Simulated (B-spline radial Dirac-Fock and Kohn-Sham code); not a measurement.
# How the binding energies of Ds¹⁶⁺ add up

System: Ds¹⁶⁺ in the configuration [Rn] 5f8 (tabulated as the ground configuration, which this calculation does not bear out); nuclear rms radius 6.0522 fm (A = 282).

Calculated with a radial B-spline solver, using ΔSCF Dirac-Fock with Breit, self-energy and vacuum polarisation, finite nucleus, configuration average. Electron correlation is not included. Energies are counted from the vacuum level.

All terms are in eV, carry their sign (relaxation lowers the binding energy) and add up to the binding energy; ⟨r⟩ is the mean radius of the orbital in the initial state.

```csv
subshell,−ε (Koopmans),relaxation,Gaunt,retardation,QED,binding energy,⟨r⟩ (bohr)
1s,183575.4,-119.95,-1018.99,98.51,-494.40,182040.6,0.010
2s,37468.3,-67.83,-139.57,11.92,-93.10,37179.7,0.042
2p1/2,36410.8,-75.74,-230.06,17.01,-17.99,36104.0,0.033
2p3/2,26621.4,-64.15,-127.13,33.81,-13.82,26450.1,0.046
3s,10344.8,-36.59,-30.37,2.87,-21.04,10259.7,0.110
3p1/2,9843.8,-38.87,-48.42,2.73,-4.60,9754.6,0.102
3p3/2,7469.7,-32.71,-26.11,7.31,-4.08,7414.2,0.125
3d3/2,6700.3,-37.19,-20.52,2.17,1.23,6645.9,0.107
3d5/2,6287.6,-35.40,-14.61,2.36,0.32,6240.2,0.113
4s,3219.8,-15.79,-7.91,0.76,-5.92,3191.0,0.237
4p1/2,2977.3,-16.25,-12.59,0.65,-1.13,2948.0,0.232
4p3/2,2298.4,-13.18,-6.08,1.92,-1.06,2280.0,0.274
4d3/2,1922.3,-13.87,-3.99,0.35,0.40,1905.2,0.266
4d5/2,1809.8,-13.08,-2.48,0.42,0.16,1794.8,0.277
4f5/2,1316.9,-14.71,-0.58,-0.12,0.46,1301.9,0.257
4f7/2,1284.4,-14.28,0.12,-0.10,0.34,1270.5,0.262
5s,1082.6,-5.17,-2.13,0.19,-1.70,1073.7,0.469
5p1/2,972.5,-5.05,-3.33,0.14,-0.27,964.0,0.478
5p3/2,778.0,-3.69,-1.47,0.52,-0.26,773.1,0.554
5d3/2,612.7,-3.39,-0.76,0.06,0.14,608.8,0.585
5d5/2,583.3,-3.08,-0.39,0.08,0.08,580.0,0.607
5f,386.8,-2.40,0.19,-0.05,0.11,384.7,0.685
6s,431.1,-0.84,-0.62,0.05,-0.51,429.2,0.902
6p1/2,384.0,-0.83,-0.92,0.03,-0.07,382.2,0.939
6p3/2,327.6,-0.51,-0.40,0.15,-0.06,326.8,1.077
```

For the deepest level, K (1s), the Breit terms make up -0.506 % of the binding energy, QED -0.272 % and orbital relaxation -0.066 %.

Spin-orbit splittings: 2p 9653.9 eV, 3p 2340.4 eV, 3d 405.7 eV, 4p 668.0 eV, 4d 110.4 eV, 4f 31.42 eV, 5p 191.0 eV, 5d 28.76 eV.

Going to the tabulated ground configuration of the next ion removes an electron from O6,7 (5f), computed at 384.7 eV. NIST lists 380 ± 3 eV as the ionisation energy of this species (theoretical), -4.68 eV from the computed value. Where a p, d or f shell is open in either ion the computed value averages over both j values and all terms, while the table refers to the lowest levels; that difference holds spin-orbit splitting (largest in heavy or highly charged ions), term energies where several electrons share open shells, and correlation, and it can reach 10 % or more.
